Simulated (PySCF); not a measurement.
PySCF input for Ge(H)2(F)(Et) (C₂H₇FGe), SMILES C[CH2][GeH2][F], B3LYP/def2-TZVP. Coordinates come from a B3LYP-D3(BJ)/def2-SVP optimisation. One conformer was computed; it need not be the lowest.

```python
import numpy as np
from pyscf import gto, scf, dft, lo
from pyscf.data import radii
from pyscf.prop.polarizability import rks as pol

mol = gto.M(
    atom='''
    Ge    0.53798450    0.39954926   -0.17219880
    F     1.20381774   -0.85677502    0.86361105
    C    -1.23460900   -0.23356884   -0.70945421
    C    -2.13091093   -0.56237808    0.48839406
    H     0.47987954    1.67026795    0.70256334
    H     1.52466800    0.55254580   -1.34826426
    H    -1.68683093    0.54280969   -1.35082899
    H    -1.08370301   -1.11991939   -1.34775648
    H    -1.66688541   -1.32788471    1.12949855
    H    -2.31105219    0.32678998    1.11459073
    H    -3.11281981   -0.94352870    0.16442007
    ''',
    basis='def2-TZVP',
    charge=0,
    spin=0,
    max_memory=1600,
    verbose=4,
)
mf = dft.RKS(mol, xc='b3lyp').density_fit(auxbasis='def2-universal-jkfit')
mf.grids.level = 3
mf.conv_tol = 1e-10
mf.max_cycle = 100
mf.kernel()
mf.analyze()

# [left out here: the lines that compute and print the populations, bond orders and multipoles]
```

Output:

```
PySCF version 2.14.0

[INPUT] verbose = 4
[INPUT] num. atoms = 11
[INPUT] num. electrons = 60
[INPUT] charge = 0
[INPUT] spin (= nelec alpha-beta = 2S) = 0
[INPUT] symmetry False subgroup None
[INPUT] Mole.unit = angstrom
[INPUT] Symbol           X                Y                Z      unit          X                Y                Z       unit  Magmom
[INPUT]  1 Ge     0.537984500000   0.399549260000  -0.172198800000 AA    1.016643364261   0.755038674673  -0.325408570979 Bohr   0.0
[INPUT]  2 F      1.203817740000  -0.856775020000   0.863611050000 AA    2.274885832493  -1.619070138169   1.631988362648 Bohr   0.0
[INPUT]  3 C     -1.234609000000  -0.233568840000  -0.709454210000 AA   -2.333072880923  -0.441381138832  -1.340674154820 Bohr   0.0
[INPUT]  4 C     -2.130910930000  -0.562378080000   0.488394060000 AA   -4.026838053542  -1.062740549659   0.922931014264 Bohr   0.0
[INPUT]  5 H      0.479879540000   1.670267950000   0.702563340000 AA    0.906840903382   3.156348980139   1.327652297760 Bohr   0.0
[INPUT]  6 H      1.524668000000   0.552545800000  -1.348264260000 AA    2.881204950888   1.044160233279  -2.547850194939 Bohr   0.0
[INPUT]  7 H     -1.686830930000   0.542809690000  -1.350828990000 AA   -3.187648476145   1.025761651860  -2.552696832223 Bohr   0.0
[INPUT]  8 H     -1.083703010000  -1.119919390000  -1.347756480000 AA   -2.047901889267  -2.116340928690  -2.546890629808 Bohr   0.0
[INPUT]  9 H     -1.666885410000  -1.327884710000   1.129498550000 AA   -3.149956905933  -2.509338426898   2.134442917593 Bohr   0.0
[INPUT] 10 H     -2.311052190000   0.326789980000   1.114590730000 AA   -4.367255698676   0.617543562452   2.106271220679 Bohr   0.0
[INPUT] 11 H     -3.112819810000  -0.943528700000   0.164420070000 AA   -5.882376916021  -1.783010833667   0.310708901682 Bohr   0.0

nuclear repulsion = 294.394187734392
number of shells = 77
number of NR pGTOs = 294
number of NR cGTOs = 183
basis = def2-TZVP
ecp = {}


[settings echo left out]
[...]
MO #120 energy= 2.43583047627367   occ= 0
MO #121 energy= 2.44825216381762   occ= 0
MO #122 energy= 2.52509040170814   occ= 0
MO #123 energy= 2.53926185118971   occ= 0
MO #124 energy= 2.55267822936346   occ= 0
MO #125 energy= 2.567475879363     occ= 0
MO #126 energy= 2.60220806519558   occ= 0
MO #127 energy= 2.64843694469214   occ= 0
MO #128 energy= 2.67122246244767   occ= 0
MO #129 energy= 2.69434011203894   occ= 0
MO #130 energy= 2.7380237726571    occ= 0
MO #131 energy= 2.75619444260074   occ= 0
MO #132 energy= 2.76522157277893   occ= 0
MO #133 energy= 2.79812438947394   occ= 0
MO #134 energy= 2.89022858539418   occ= 0
MO #135 energy= 2.9386380335821    occ= 0
MO #136 energy= 2.94416791280845   occ= 0
MO #137 energy= 3.00810745792924   occ= 0
MO #138 energy= 3.06103501958067   occ= 0
MO #139 energy= 3.06389010087956   occ= 0
MO #140 energy= 3.15233503213538   occ= 0
MO #141 energy= 3.18685319524387   occ= 0
MO #142 energy= 3.23214867006302   occ= 0
MO #143 energy= 3.24221583065405   occ= 0
MO #144 energy= 3.30237124293426   occ= 0
MO #145 energy= 3.32076228303768   occ= 0
MO #146 energy= 3.37234455075862   occ= 0
MO #147 energy= 3.37821380934203   occ= 0
MO #148 energy= 3.40721492107762   occ= 0
MO #149 energy= 3.41425450752905   occ= 0
MO #150 energy= 3.47560389539889   occ= 0
MO #151 energy= 3.52357724869341   occ= 0
MO #152 energy= 3.57742392694671   occ= 0
MO #153 energy= 3.73539867070194   occ= 0
MO #154 energy= 3.77511609899116   occ= 0
MO #155 energy= 3.88465738622071   occ= 0
MO #156 energy= 3.88759066990466   occ= 0
MO #157 energy= 3.96327521211813   occ= 0
MO #158 energy= 4.06772108564479   occ= 0
MO #159 energy= 4.18609713638925   occ= 0
MO #160 energy= 4.27435830564597   occ= 0
MO #161 energy= 4.33441005340571   occ= 0
MO #162 energy= 4.36216243718945   occ= 0
MO #163 energy= 4.39310386833824   occ= 0
MO #164 energy= 4.48244576966406   occ= 0
MO #165 energy= 4.62629403543996   occ= 0
MO #166 energy= 4.74834538133893   occ= 0
MO #167 energy= 4.98154033222812   occ= 0
MO #168 energy= 5.98870177744909   occ= 0
MO #169 energy= 6.90380960490021   occ= 0
MO #170 energy= 6.90505866335429   occ= 0
MO #171 energy= 6.90604309172756   occ= 0
MO #172 energy= 6.91091803169957   occ= 0
MO #173 energy= 6.94540203454737   occ= 0
MO #174 energy= 6.95819119140502   occ= 0
MO #175 energy= 6.98502734593043   occ= 0
MO #176 energy= 8.31955765237483   occ= 0
MO #177 energy= 8.32473824499416   occ= 0
MO #178 energy= 8.54455301393761   occ= 0
MO #179 energy= 8.56256096963353   occ= 0
MO #180 energy= 8.88360512896422   occ= 0
MO #181 energy= 22.1968627031799   occ= 0
MO #182 energy= 22.2480658621718   occ= 0
MO #183 energy= 56.9174441946125   occ= 0
 ** Mulliken pop on meta-lowdin orthogonal AOs  **
 ** Mulliken pop  **
pop of  0 Ge 1s           1.99998
pop of  0 Ge 2s           1.99968
pop of  0 Ge 3s           1.99894
pop of  0 Ge 4s           1.11517
pop of  0 Ge 5s           0.00557
pop of  0 Ge 6s           0.00103
pop of  0 Ge 2px          1.99995
pop of  0 Ge 2py          1.99995
pop of  0 Ge 2pz          1.99995
pop of  0 Ge 3px          1.99979
pop of  0 Ge 3py          1.99979
pop of  0 Ge 3pz          1.99980
pop of  0 Ge 4px          0.70226
pop of  0 Ge 4py          0.60054
pop of  0 Ge 4pz          0.68529
pop of  0 Ge 5px          0.00944
pop of  0 Ge 5py          0.01100
pop of  0 Ge 5pz          0.01023
pop of  0 Ge 6px          0.00012
pop of  0 Ge 6py          0.00018
pop of  0 Ge 6pz          0.00015
pop of  0 Ge 3dxy         1.99935
pop of  0 Ge 3dyz         1.99914
pop of  0 Ge 3dz^2        1.99946
pop of  0 Ge 3dxz         1.99919
pop of  0 Ge 3dx2-y2      1.99928
pop of  0 Ge 4dxy         0.00252
pop of  0 Ge 4dyz         0.00403
pop of  0 Ge 4dz^2        0.00390
pop of  0 Ge 4dxz         0.00405
pop of  0 Ge 4dx2-y2      0.00471
pop of  0 Ge 5dxy         0.00108
pop of  0 Ge 5dyz         0.00097
pop of  0 Ge 5dz^2        0.00205
pop of  0 Ge 5dxz         0.00100
pop of  0 Ge 5dx2-y2      0.00142
pop of  0 Ge 6dxy         0.00039
pop of  0 Ge 6dyz         0.00044
pop of  0 Ge 6dz^2        0.00016
pop of  0 Ge 6dxz         0.00070
pop of  0 Ge 6dx2-y2      0.00034
pop of  0 Ge 4f-3         0.00051
pop of  0 Ge 4f-2         0.00054
pop of  0 Ge 4f-1         0.00055
pop of  0 Ge 4f+0         0.00019
pop of  0 Ge 4f+1         0.00040
pop of  0 Ge 4f+2         0.00121
pop of  0 Ge 4f+3         0.00021
pop of  1 F 1s            1.99996
pop of  1 F 2s            1.87750
pop of  1 F 3s            0.00195
pop of  1 F 4s            0.00046
pop of  1 F 5s            0.00002
pop of  1 F 2px           1.92042
pop of  1 F 2py           1.83786
pop of  1 F 2pz           1.87637
pop of  1 F 3px           0.00264
pop of  1 F 3py           0.00188
pop of  1 F 3pz           0.00220
pop of  1 F 4px           0.00014
pop of  1 F 4py           0.00028
pop of  1 F 4pz           0.00022
pop of  1 F 3dxy          0.00096
pop of  1 F 3dyz          0.00156
pop of  1 F 3dz^2         0.00075
pop of  1 F 3dxz          0.00071
pop of  1 F 3dx2-y2       0.00083
pop of  1 F 4dxy          0.00015
pop of  1 F 4dyz          0.00026
pop of  1 F 4dz^2         0.00010
pop of  1 F 4dxz          0.00010
pop of  1 F 4dx2-y2       0.00012
pop of  1 F 4f-3          0.00001
pop of  1 F 4f-2          0.00004
pop of  1 F 4f-1          0.00003
pop of  1 F 4f+0          0.00002
pop of  1 F 4f+1          0.00001
pop of  1 F 4f+2          0.00003
pop of  1 F 4f+3          0.00002
pop of  2 C 1s            1.99989
pop of  2 C 2s            1.05672
pop of  2 C 3s            0.00167
pop of  2 C 4s            0.00165
pop of  2 C 5s            0.00013
pop of  2 C 2px           1.12247
pop of  2 C 2py           1.11968
pop of  2 C 2pz           1.07609
pop of  2 C 3px           0.00174
pop of  2 C 3py           0.00198
pop of  2 C 3pz           0.00184
pop of  2 C 4px           0.00049
pop of  2 C 4py           0.00031
pop of  2 C 4pz           0.00040
pop of  2 C 3dxy          0.00073
pop of  2 C 3dyz          0.00126
pop of  2 C 3dz^2         0.00062
pop of  2 C 3dxz          0.00063
pop of  2 C 3dx2-y2       0.00080
pop of  2 C 4dxy          0.00024
pop of  2 C 4dyz          0.00031
pop of  2 C 4dz^2         0.00010
pop of  2 C 4dxz          0.00026
pop of  2 C 4dx2-y2       0.00023
pop of  2 C 4f-3          0.00015
pop of  2 C 4f-2          0.00055
pop of  2 C 4f-1          0.00005
pop of  2 C 4f+0          0.00014
pop of  2 C 4f+1          0.00023
pop of  2 C 4f+2          0.00077
pop of  2 C 4f+3          0.00007
pop of  3 C 1s            1.99988
pop of  3 C 2s            1.02751
pop of  3 C 3s            0.00209
pop of  3 C 4s            0.00071
pop of  3 C 5s            0.00002
pop of  3 C 2px           1.08795
pop of  3 C 2py           1.12285
pop of  3 C 2pz           1.06033
pop of  3 C 3px           0.00246
pop of  3 C 3py           0.00207
pop of  3 C 3pz           0.00234
pop of  3 C 4px           0.00057
pop of  3 C 4py           0.00023
pop of  3 C 4pz           0.00040
pop of  3 C 3dxy          0.00066
pop of  3 C 3dyz          0.00123
pop of  3 C 3dz^2         0.00037
pop of  3 C 3dxz          0.00115
pop of  3 C 3dx2-y2       0.00084
pop of  3 C 4dxy          0.00016
pop of  3 C 4dyz          0.00031
pop of  3 C 4dz^2         0.00011
pop of  3 C 4dxz          0.00017
pop of  3 C 4dx2-y2       0.00019
pop of  3 C 4f-3          0.00023
pop of  3 C 4f-2          0.00066
pop of  3 C 4f-1          0.00004
pop of  3 C 4f+0          0.00011
pop of  3 C 4f+1          0.00023
pop of  3 C 4f+2          0.00080
pop of  3 C 4f+3          0.00007
pop of  4 H 1s            1.07628
pop of  4 H 2s            0.00344
pop of  4 H 3s            0.00063
pop of  4 H 2px           0.00005
pop of  4 H 2py           0.00163
pop of  4 H 2pz           0.00107
pop of  5 H 1s            1.07245
pop of  5 H 2s            0.00358
pop of  5 H 3s            0.00060
pop of  5 H 2px           0.00123
pop of  5 H 2py           0.00007
pop of  5 H 2pz           0.00143
pop of  6 H 1s            0.87799
pop of  6 H 2s            0.00370
pop of  6 H 3s            0.00233
pop of  6 H 2px           0.00026
pop of  6 H 2py           0.00033
pop of  6 H 2pz           0.00028
pop of  7 H 1s            0.87478
pop of  7 H 2s            0.00418
pop of  7 H 3s            0.00245
pop of  7 H 2px           0.00011
pop of  7 H 2py           0.00045
pop of  7 H 2pz           0.00025
pop of  8 H 1s            0.87617
pop of  8 H 2s            0.00434
pop of  8 H 3s            0.00255
pop of  8 H 2px           0.00014
pop of  8 H 2py           0.00037
pop of  8 H 2pz           0.00028
pop of  9 H 1s            0.88743
pop of  9 H 2s            0.00366
pop of  9 H 3s            0.00233
pop of  9 H 2px           0.00008
pop of  9 H 2py           0.00041
pop of  9 H 2pz           0.00029
pop of  10 H 1s           0.88220
pop of  10 H 2s           0.00388
pop of  10 H 3s           0.00237
pop of  10 H 2px          0.00053
pop of  10 H 2py          0.00011
pop of  10 H 2pz          0.00011
 [note: PySCF takes these on meta-Lowdin orbitals]
 ** Mulliken atomic charges  **
charge of    0Ge =      0.83339
charge of    1F =     -0.52759
charge of    2C =     -0.39221
charge of    3C =     -0.31673
charge of    4H =     -0.08310
charge of    5H =     -0.07937
charge of    6H =      0.11512
charge of    7H =      0.11778
charge of    8H =      0.11615
charge of    9H =      0.10579
charge of   10H =      0.11078
Dipole moment(X, Y, Z, Debye): -1.63307,  1.15676, -1.44692
Mulliken charges [ 0.5404 -0.4126 -0.3079 -0.3473 -0.0371 -0.0312  0.1141  0.1212  0.1334
  0.111   0.1158] spin [0. 0. 0. 0. 0. 0. 0. 0. 0. 0. 0.]
lowdin charges [ 0.4602 -0.1791 -0.4547 -0.3315 -0.0661 -0.0654  0.1362  0.1388  0.1249
  0.1191  0.1175] spin [0. 0. 0. 0. 0. 0. 0. 0. 0. 0. 0.]
meta_lowdin charges [ 0.8334 -0.5276 -0.3922 -0.3167 -0.0831 -0.0794  0.1151  0.1178  0.1161
  0.1058  0.1108] spin [0. 0. 0. 0. 0. 0. 0. 0. 0. 0. 0.]
IAO charges [ 0.9604 -0.546  -0.5019 -0.4008 -0.1135 -0.109   0.1437  0.1471  0.1452
  0.1341  0.1407] spin [0. 0. 0. 0. 0. 0. 0. 0. 0. 0. 0.]
bond order Ge1-F2: Mayer 0.890, Wiberg (Lowdin) 1.436
bond order Ge1-C3: Mayer 0.933, Wiberg (Lowdin) 1.127
bond order Ge1-C4: Mayer 0.012, Wiberg (Lowdin) 0.158
bond order C3-C4: Mayer 0.963, Wiberg (Lowdin) 1.330
bond order Ge1-H5: Mayer 0.921, Wiberg (Lowdin) 0.939
bond order Ge1-H6: Mayer 0.925, Wiberg (Lowdin) 0.939
bond order C3-H7: Mayer 0.942, Wiberg (Lowdin) 0.860
bond order C3-H8: Mayer 0.946, Wiberg (Lowdin) 0.859
bond order C4-H9: Mayer 0.971, Wiberg (Lowdin) 0.906
bond order C4-H10: Mayer 0.972, Wiberg (Lowdin) 0.909
bond order C4-H11: Mayer 0.970, Wiberg (Lowdin) 0.907
dipole / D [-1.6331  1.1568 -1.4469] traceless quadrupole (Buckingham) / D A [[-0.2885  2.5063 -1.7063]
 [ 2.5063  0.3711  1.5675]
 [-1.7063  1.5675 -0.0826]]
ESP charges [ 0.4723 -0.3303 -0.0139 -0.2206 -0.0779 -0.089   0.0171  0.0408  0.0803
  0.0626  0.0587]
Isotropic polarizability 54.6210587097
Polarizability anisotropy 10.1291461877
 [note: in bohr^3; PySCF forms this anisotropy from the diagonal elements alone (xx 61.35, yy 50.74, zz 51.78). The off-diagonal ones are not zero in this frame (xy 5.17, xz -2.50, yz 0.74), so the true, rotation-invariant anisotropy is larger]
```

Self-consistency was reached.

Cost: around 100 core-seconds (rough).
